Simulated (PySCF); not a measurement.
Here is a job for PySCF.
```python
from pyscf import gto, scf, dft

mol = gto.M(
    atom='''
F     2.288008   -0.251312   -0.037840
B     1.014821   -0.125523    0.086145
B    -0.536573    0.058266    0.013782
F    -1.153281    1.246682    0.141706
F    -1.400421   -0.958005   -0.159381
''',
    basis='cc-pvdz',
    charge=0,
    spin=1,
    verbose=4,
)

mf = dft.UKS(mol)
mf.xc = 'b3lyp'
mf = mf.density_fit(auxbasis='def2-universal-jkfit')
mf.kernel()
```

Task: Predict the nuclear repulsion energy from DF-B3LYP/cc-pVDZ (PySCF).

Result: 131.2913 Eh

Task: Give the Mulliken (on the basis functions themselves) charges in atom order at the level DF-B3LYP/cc-pVDZ.

Result: F1 0.05, B2 -0.07, B3 0.24, F4 -0.11, F5 -0.11

Task: Give the number of basis functions at the level DF-B3LYP/cc-pVDZ.

Result: 70

Task: Estimate the HOMO energy that DF-B3LYP/cc-pVDZ returns for this input.

Result: -5.54 eV

Task: Give the dipole moment at the level DF-B3LYP/cc-pVDZ.

Result: 2.15 D

Task: Predict the <S^2> from DF-B3LYP/cc-pVDZ.

Result: 0.752

These values belong to the state on which the SCF converged, which isn't shown to be the lowest.
